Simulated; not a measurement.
The cluster GaC₆⁺: single points at one geometry.

```yaml
crystal:
  periodic: [false, false, false]
  atoms:
    - {symbol: Ga, position_ang: [-0.364854, -3.199681, -0.090487]}
    - {symbol: C, position_ang: [0.967261, -0.109229, 0.001775]}
    - {symbol: C, position_ang: [0.182793, 1.607310, 0.042399]}
    - {symbol: C, position_ang: [-0.106755, -0.940509, -0.022514]}
    - {symbol: C, position_ang: [-1.130246, 1.410568, 0.033477]}
    - {symbol: C, position_ang: [1.418116, 1.120667, 0.033833]}
    - {symbol: C, position_ang: [-0.966307, 0.110884, 0.001507]}
basis:
  gaussian: {orbitals: def2-TZVP, initial_orbitals: start.molden}
total_charge: 1
magnetization: {spin_polarized: true, initial_magnetization: 2}
hamiltonian: {xc: r2scan, dispersion: d4}
scf: {omitted_lower_state_checks: [starts]}
output: {orbitals: {seedname: orbitals}}
```

The file start.molden holds the orbitals of an earlier run on this structure, at another level or in another basis.

```sh
$ dft run in.yaml --threads 4 --pin off --events-out ev --progress --plain --max-ram 4787MiB
```

It prints (some lines left out):

```
Functional definition: r2SCAN
1448 factors; their error is unknown
mean field evaluation 1: about -58580.0842 eV, gradient 5.0e0 eV
mean field evaluation 2: about -58580.1422 eV, gradient 7.8e-2 eV
mean field evaluation 4: about -58580.1135 eV, gradient 9.2e-4 eV
mean field evaluation 8: about -58580.1135 eV, gradient 2.4e-5 eV
mean field evaluation 16: about -58580.1135 eV, gradient 7.8e-6 eV
mean field -58580.11345107 eV, -2152.7794622997 hartree, gradient 7.8e-6 eV, S^2 2.034358; 0 other end points of the search recorded, 0 dependent functions left out
reference -58580.11346612 eV, -2152.7794628530 hartree; 34, 32 occupied and 200, 202 virtual orbitals, 1448 factors
Total energy: -58580.17005220 eV, -2152.7815423530 hartree
Checks for a lower state left out: starts
```

It took 41 s on 4 threads of Arm Neoverse N1 on a shared host, peak host memory 0.82 GiB.

The first input with `hamiltonian: {xc: pbe, dispersion: d4}` (abridged; 9.5 s):

```
Functional definition: PBE
mean field -58568.61304557 eV, -2152.3568301930 hartree, gradient 1.8e-5 eV, S^2 2.012813
Total energy: -58568.85616207 eV, -2152.3657645596 hartree
Checks for a lower state left out: starts
```

The first input with `gaussian: {orbitals: def2-TZVP}`, `hamiltonian: {xc: pbe0, dispersion: d4}` (abridged; 20 s):

```
Functional definition: PBE0
mean field evaluation 16: about -58569.3336 eV, gradient 3.9e-2 eV
mean field evaluation 32: about -58569.3336 eV, gradient 7.0e-5 eV
mean field -58569.33364689 eV, -2152.3833118030 hartree, gradient 1.0e-5 eV, S^2 2.032500
Total energy: -58569.53964768 eV, -2152.3908821923 hartree
Checks for a lower state left out: starts
```

Geometry: r2SCAN-D4/def2-SVP, that of the charge +1 singlet.

At PBE-D4/def2-TZVP the gap within one spin of the charge 1 triplet nearly closes, so an electron or hole may be smeared out by delocalisation error. At PBE0-D4/def2-TZVP a singlet of charge 1 lies 1.25 eV below the triplet at the same geometry. Another isomer (singlet) lies 0.21 eV lower at r2SCAN-D4/def2-TZVP; other spin states weren't run for this one.
